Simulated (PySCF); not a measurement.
PySCF was given this input:
```python
from pyscf import gto, scf

mol = gto.M(
    atom='''
C     0.00000000    0.00000000    0.00000000
''',
    basis='def2-tzvpd',
    charge=1,
    spin=1,
    verbose=3,
)

mf = scf.UHF(mol)
mf = mf.density_fit(auxbasis='def2-universal-jkfit')
mf.kernel()
```

Problem. Predict the HOMO energy from DF-HF/def2-TZVPD run with PySCF.

Solution. -24.88 eV

Problem. Predict the number of basis functions from DF-HF/def2-TZVPD.

Solution. 37

Problem. What is the computed <S^2> (DF-HF/def2-TZVPD)?

Solution. 0.757

Problem. What total energy does DF-HF/def2-TZVPD give?

Solution. -37.2955 Eh

These values belong to the state on which the SCF converged, which isn't shown to be the lowest.
